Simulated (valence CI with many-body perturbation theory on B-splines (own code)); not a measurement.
**E1 transitions of Sg99+**

Method: relativistic CI+MBPT: five valence electrons over a frozen Dirac-Fock core [He], radial functions for each j: 9 s, 9 p, 8 d, 6 f, 3 g, 1 h, with the one-electron correlation potential Σ1, the two-electron term Σ2, the three-electron term Σ3, Breit, model QED; selected CI, second order for the rest (own B-spline code, finite nucleus).

The last digits are not significant, and no measured levels were compared; by estimate large intervals hold to a few tenths of a per cent, small ones and those within an open d or f shell to about a per cent. Among the levels kept, up to 1500 cm⁻¹ of a level comes from second order outside the variational space, and about a tenth of that is noise between levels of different J, which matters for small intervals.

Lines 151 to 200 of 263 in falling wavelength, among levels below 2159.0 Ry, chosen from the strongest by gf and those to the six lowest levels. Wavelengths and rates use the calculated energies. Electric multipoles are in the length gauge, E1 and E2 with the static RPA response of the core. Weak lines are less certain than strong ones. Lines between different terms over intervals too small for the method are left out, as are lines whose strength nearly cancels. The highest levels of a list are the least certain.

Levels are named by their leading jj configuration (3d3/2^4 stands for four electrons in 3d with j = 3/2), which in mixed levels can hold well under half, so a name can repeat and another be missing. Letters in brackets count levels of one name in rising energy.

| λ vac (Å) | Upper | Lower | A (s⁻¹) | log gf | Branch % |
| --- | --- | --- | --- | --- | --- |
| 0.7099 | (2s^2 2p1/2 2p3/2 3s) J=3/2 [b] | (2s^2 2p1/2 2p3/2^2) J=3/2 | 1.81e+14 | -1.26 | 8.9 |
| 0.7059 | (2s 2p1/2^2 2p3/2 3s) J=3/2 [b] | (2s 2p1/2^2 2p3/2^2) J=5/2 | 8.70e+13 | -1.59 | 6.3 |
| 0.7005 | (2s^2 2p1/2^2 4s) J=1/2 | (2s^2 2p1/2 2p3/2^2) J=1/2 | 1.75e+11 | -4.59 | 0.0 |
| 0.6959 | (2s^2 2p1/2^2 4s) J=1/2 | (2s^2 2p1/2 2p3/2^2) J=3/2 | 4.32e+11 | -4.20 | 0.0 |
| 0.6859 | (2s 2p1/2^2 2p3/2 3p1/2) J=3/2 [a] | (2s^2 2p1/2 2p3/2^2) J=1/2 | 1.55e+11 | -4.36 | 0.0 |
| 0.6853 | (2s^2 2p1/2^2 4p3/2) J=3/2 | (2s 2p1/2^2 2p3/2^2) J=1/2 | 1.79e+11 | -4.30 | 0.1 |
| 0.6822 | (2s 2p1/2^2 2p3/2 3p1/2) J=5/2 | (2s^2 2p1/2 2p3/2^2) J=5/2 | 4.19e+11 | -3.76 | 0.0 |
| 0.6820 | (2s 2p1/2^2 2p3/2 3p1/2) J=3/2 [a] | (2s^2 2p1/2 2p3/2^2) J=5/2 | 6.72e+10 | -4.73 | 0.0 |
| 0.6817 | (2s 2p1/2^2 2p3/2 3p1/2) J=5/2 | (2s^2 2p1/2 2p3/2^2) J=3/2 | 5.62e+10 | -4.63 | 0.0 |
| 0.6815 | (2s 2p1/2^2 2p3/2 3p1/2) J=3/2 [a] | (2s^2 2p1/2 2p3/2^2) J=3/2 | 2.03e+12 | -3.25 | 0.2 |
| 0.6804 | (2s 2p1/2^2 2p3/2 3p1/2) J=1/2 | (2s^2 2p1/2 2p3/2^2) J=1/2 | 1.60e+11 | -4.65 | 0.0 |
| 0.6804 | (2s 2p1/2^2 2p3/2 3p1/2) J=3/2 [b] | (2s^2 2p1/2 2p3/2^2) J=1/2 | 5.91e+11 | -3.79 | 0.0 |
| 0.6783 | (2s^2 2p1/2^2 4p3/2) J=3/2 | (2s 2p1/2^2 2p3/2^2) J=5/2 | 4.65e+11 | -3.89 | 0.2 |
| 0.6766 | (2s 2p1/2^2 2p3/2 3p1/2) J=3/2 [b] | (2s^2 2p1/2 2p3/2^2) J=5/2 | 8.81e+11 | -3.62 | 0.0 |
| 0.6760 | (2s 2p1/2^2 2p3/2 3p1/2) J=1/2 | (2s^2 2p1/2 2p3/2^2) J=3/2 | 5.78e+11 | -4.10 | 0.0 |
| 0.6760 | (2s 2p1/2^2 2p3/2 3p1/2) J=3/2 [b] | (2s^2 2p1/2 2p3/2^2) J=3/2 | 7.60e+11 | -3.68 | 0.0 |
| 0.6675 | (2s^2 2p1/2^2 4f5/2) J=5/2 | (2s 2p1/2^2 2p3/2^2) J=5/2 | 7.88e+10 | -4.50 | 0.0 |
| 0.6640 | (2s^2 2p1/2^2 4f7/2) J=7/2 | (2s 2p1/2^2 2p3/2^2) J=5/2 | 6.92e+11 | -3.44 | 0.0 |
| 0.6585 | (2s^2 2p1/2^2 4d3/2) J=3/2 | (2s^2 2p1/2 2p3/2^2) J=1/2 | 1.34e+11 | -4.46 | 0.0 |
| 0.6474 | (2s^2 2p1/2^2 4d5/2) J=5/2 | (2s^2 2p1/2 2p3/2^2) J=5/2 | 7.69e+10 | -4.54 | 0.0 |
| 0.6468 | (2s^2 2p1/2^2 4d5/2) J=5/2 | (2s^2 2p1/2 2p3/2^2) J=3/2 | 3.34e+11 | -3.90 | 0.0 |
| 0.6443 | (2s^2 2p1/2 2p3/2 3p3/2) J=1/2 [a] | (2s 2p1/2^2 2p3/2^2) J=1/2 | 4.89e+11 | -4.22 | 0.5 |
| 0.6442 | (2s^2 2p1/2 2p3/2 3p3/2) J=3/2 [a] | (2s 2p1/2^2 2p3/2^2) J=1/2 | 1.26e+11 | -4.50 | 0.1 |
| 0.6410 | (2s^2 2p1/2 2p3/2 3p3/2) J=1/2 [b] | (2s 2p1/2^2 2p3/2^2) J=1/2 | 4.29e+11 | -4.28 | 0.4 |
| 0.6383 | (2s^2 2p1/2 2p3/2 3p3/2) J=5/2 [a] | (2s 2p1/2^2 2p3/2^2) J=5/2 | 3.55e+11 | -3.89 | 0.4 |
| 0.6380 | (2s^2 2p1/2 2p3/2 3p3/2) J=3/2 [a] | (2s 2p1/2^2 2p3/2^2) J=5/2 | 1.87e+11 | -4.34 | 0.2 |
| 0.6380 | (2s^2 2p1/2 2p3/2 3p3/2) J=7/2 | (2s 2p1/2^2 2p3/2^2) J=5/2 | 6.78e+10 | -4.48 | 0.1 |
| 0.6364 | (2s^2 2p1/2 2p3/2 3p3/2) J=5/2 [b] | (2s 2p1/2^2 2p3/2^2) J=5/2 | 1.75e+11 | -4.19 | 0.2 |
| 0.6210 | (2s 2p1/2^2 2p3/2 3d3/2) J=3/2 [a] | (2s 2p1/2^2 2p3/2^2) J=1/2 | 4.63e+14 | -0.97 | 28.5 |
| 0.6206 | (2s 2p1/2^2 2p3/2 3d3/2) J=1/2 [a] | (2s 2p1/2^2 2p3/2^2) J=1/2 | 2.76e+14 | -1.50 | 34.0 |
| 0.6173 | (2s^2 2p1/2 2p3/2 3d3/2) J=3/2 [a] | (2s^2 2p1/2 2p3/2^2) J=1/2 | 2.41e+14 | -1.26 | 8.4 |
| 0.6168 | (2s^2 2p1/2 2p3/2 3d3/2) J=1/2 [a] | (2s^2 2p1/2 2p3/2^2) J=1/2 | 4.43e+14 | -1.30 | 22.9 |
| 0.6166 | (2s 2p1/2^2 2p3/2 3d3/2) J=3/2 [b] | (2s 2p1/2^2 2p3/2^2) J=3/2 | 7.10e+14 | -0.79 | 39.5 |
| 0.6166 | (2s 2p1/2^2 2p3/2 3d3/2) J=3/2 [b] | (2s 2p1/2^2 2p3/2^2) J=1/2 | 1.89e+14 | -1.37 | 10.5 |
| 0.6162 | (2s^2 2p1/2 2p3/2 3d3/2) J=3/2 [b] | (2s^2 2p1/2 2p3/2^2) J=1/2 | 4.62e+14 | -0.98 | 4.8 |
| 0.6160 | (2s 2p1/2^2 2p3/2 3d3/2) J=1/2 [b] | (2s 2p1/2^2 2p3/2^2) J=3/2 | 6.58e+14 | -1.13 | 34.1 |
| 0.6159 | (2s 2p1/2^2 2p3/2 3d3/2) J=1/2 [b] | (2s 2p1/2^2 2p3/2^2) J=1/2 | 4.86e+14 | -1.26 | 25.2 |
| 0.6156 | (2s 2p1/2^2 2p3/2 3d3/2) J=5/2 [a] | (2s 2p1/2^2 2p3/2^2) J=5/2 | 6.13e+14 | -0.68 | 71.2 |
| 0.6156 | (2s^2 2p1/2 2p3/2 3d3/2) J=1/2 [b] | (2s^2 2p1/2 2p3/2^2) J=1/2 | 2.49e+14 | -1.55 | 2.6 |
| 0.6155 | (2s^2 2p1/2^2 3d3/2) J=3/2 | (2s^2 2p1/2^2 2p3/2) J=3/2 | 1.12e+15 | -0.59 | 95.6 |
| 0.6154 | (2s 2p1/2^2 2p3/2 3d3/2) J=7/2 | (2s 2p1/2^2 2p3/2^2) J=5/2 | 3.01e+14 | -0.86 | 67.0 |
| 0.6153 | (2s 2p1/2^2 2p3/2 3d3/2) J=3/2 [a] | (2s 2p1/2^2 2p3/2^2) J=5/2 | 1.05e+15 | -0.62 | 64.6 |
| 0.6142 | (2s^2 2p1/2 2p3/2 3d3/2) J=5/2 [a] | (2s^2 2p1/2 2p3/2^2) J=5/2 | 7.13e+14 | -0.62 | 86.3 |
| 0.6141 | (2s^2 2p1/2 2p3/2 3d3/2) J=3/2 [a] | (2s^2 2p1/2 2p3/2^2) J=5/2 | 1.48e+14 | -1.48 | 5.2 |
| 0.6138 | (2s^2 2p1/2 2p3/2 3d3/2) J=7/2 | (2s^2 2p1/2 2p3/2^2) J=5/2 | 3.24e+14 | -0.83 | 86.0 |
| 0.6138 | (2s^2 2p1/2 2p3/2 3d3/2) J=5/2 [a] | (2s^2 2p1/2 2p3/2^2) J=3/2 | 5.46e+11 | -3.73 | 0.1 |
| 0.6137 | (2s^2 2p1/2 2p3/2 3d3/2) J=3/2 [a] | (2s^2 2p1/2 2p3/2^2) J=3/2 | 7.95e+14 | -0.75 | 27.8 |
| 0.6132 | (2s^2 2p1/2 2p3/2 3d3/2) J=1/2 [a] | (2s^2 2p1/2 2p3/2^2) J=3/2 | 7.73e+14 | -1.06 | 39.9 |
| 0.6132 | (2s^2 2p1/2 2p3/2 3d3/2) J=5/2 [b] | (2s^2 2p1/2 2p3/2^2) J=5/2 | 5.72e+13 | -1.71 | 0.6 |
| 0.6130 | (2s^2 2p1/2 2p3/2 3d3/2) J=3/2 [b] | (2s^2 2p1/2 2p3/2^2) J=5/2 | 1.01e+15 | -0.64 | 10.6 |

Timing: the calculation behind this took 2.8 min (wall time) on one thread of Intel Xeon Platinum 8581C (Emerald Rapids). The host was shared with other jobs.
